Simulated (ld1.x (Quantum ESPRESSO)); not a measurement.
**Cutoff test, Cr (Z = 24), PAW**

chromium, PAW, made with ld1.x (Quantum ESPRESSO) 7.5 (PBE, scalar-relativistic). Core [Ar], reference 3d5 4s1 4p0. Waves: 4s (bound): rcut 2.45, rcutus 3.05 bohr; 4s channel at 0.4 Ry: rcut 2.45, rcutus 3.05 bohr; 4p (bound, empty): rcut 3.45, rcutus 3.85 bohr; 4p channel at 1.9 Ry: rcut 3.45, rcutus 3.85 bohr; 3d (bound): rcut 1.25, rcutus 1.60 bohr; 3d channel at 0.15 Ry: rcut 1.25, rcutus 1.60 bohr. Local part: all-electron potential smoothed inside 1.60 bohr (lloc = -1). Core correction: Bessel-smoothed model core inside 0.80 bohr. Augmentation charge: BESSEL, radius 0.90 bohr.

The pseudo-atom Hamiltonian at the reference potential is diagonalised in spherical Bessel functions j_l(qr) that vanish at 20 bohr, with q² up to the cutoff. All-electron valence levels (Ry): 4s -0.2945, 4p -0.0727, 3d -0.2141.

How do the lowest levels (Ry) of each channel move with the cutoff, and are there ghosts?

```json
{"cutoff (Ry)": "8", "s #1": "-0.2945", "s #2": "0.0046", "s #3": "0.1104", "p #1": "-0.0726", "d #1": "0.0489", "f #1": "0.1052", "f #2": "0.2270", "Σ f·Δε (mRy)": "1314.9"}
{"cutoff (Ry)": "12", "s #1": "-0.5221", "s #2": "-0.2945", "s #3": "0.0046", "p #1": "-0.0726", "d #1": "0.0486", "f #1": "0.1052", "f #2": "0.2270", "Σ f·Δε (mRy)": "1313.5"}
{"cutoff (Ry)": "15", "s #1": "-1.0752", "s #2": "-0.2945", "s #3": "0.0046", "p #1": "-0.0726", "d #1": "0.0484", "f #1": "0.1052", "f #2": "0.2270", "Σ f·Δε (mRy)": "1312.7"}
{"cutoff (Ry)": "21", "s #1": "-1.7256", "s #2": "-0.2945", "s #3": "0.0046", "p #1": "-0.0726", "d #1": "0.0452", "f #1": "0.1052", "f #2": "0.2270", "Σ f·Δε (mRy)": "1296.5"}
{"cutoff (Ry)": "25", "s #1": "-1.8275", "s #2": "-0.2945", "s #3": "0.0046", "p #1": "-0.0726", "d #1": "0.0084", "f #1": "0.1052", "f #2": "0.2270", "Σ f·Δε (mRy)": "1112.4"}
{"cutoff (Ry)": "35", "s #1": "-1.9351", "s #2": "-0.2945", "s #3": "0.0046", "p #1": "-0.0726", "d #1": "-0.2081", "f #1": "0.1052", "f #2": "0.2270", "Σ f·Δε (mRy)": "29.9"}
{"cutoff (Ry)": "45", "s #1": "-1.9473", "s #2": "-0.2945", "s #3": "0.0046", "p #1": "-0.0726", "d #1": "-0.2135", "f #1": "0.1052", "f #2": "0.2270", "Σ f·Δε (mRy)": "3.2"}
{"cutoff (Ry)": "50", "s #1": "-1.9486", "s #2": "-0.2945", "s #3": "0.0046", "p #1": "-0.0726", "d #1": "-0.2135", "f #1": "0.1052", "f #2": "0.2270", "Σ f·Δε (mRy)": "2.8"}
{"cutoff (Ry)": "60", "s #1": "-1.9491", "s #2": "-0.2945", "s #3": "0.0046", "p #1": "-0.0726", "d #1": "-0.2139", "f #1": "0.1052", "f #2": "0.2270", "Σ f·Δε (mRy)": "1.2"}
{"cutoff (Ry)": "70", "s #1": "-1.9491", "s #2": "-0.2945", "s #3": "0.0046", "p #1": "-0.0726", "d #1": "-0.2140", "f #1": "0.1052", "f #2": "0.2270", "Σ f·Δε (mRy)": "0.3"}
{"cutoff (Ry)": "90", "s #1": "-1.9491", "s #2": "-0.2945", "s #3": "0.0046", "p #1": "-0.0726", "d #1": "-0.2141", "f #1": "0.1052", "f #2": "0.2270", "Σ f·Δε (mRy)": "0.2"}
{"cutoff (Ry)": "400", "s #1": "-1.9491", "s #2": "-0.2945", "s #3": "0.0046", "p #1": "-0.0726", "d #1": "-0.2141", "f #1": "0.1052", "f #2": "0.2270", "Σ f·Δε (mRy)": "0.0"}
```

Result: ghost state, extra bound levels that the all-electron valence spectrum of the same l lacks: s at -26.5 eV (a true bound ghost makes a file unfit for plane-wave use); 10 mRy is reached at 40 Ry and 1 mRy at 70 Ry.

Its largest configuration-test error is -3328 meV.

The calculation behind this took 2 s (wall time) on one thread (processor not recorded).
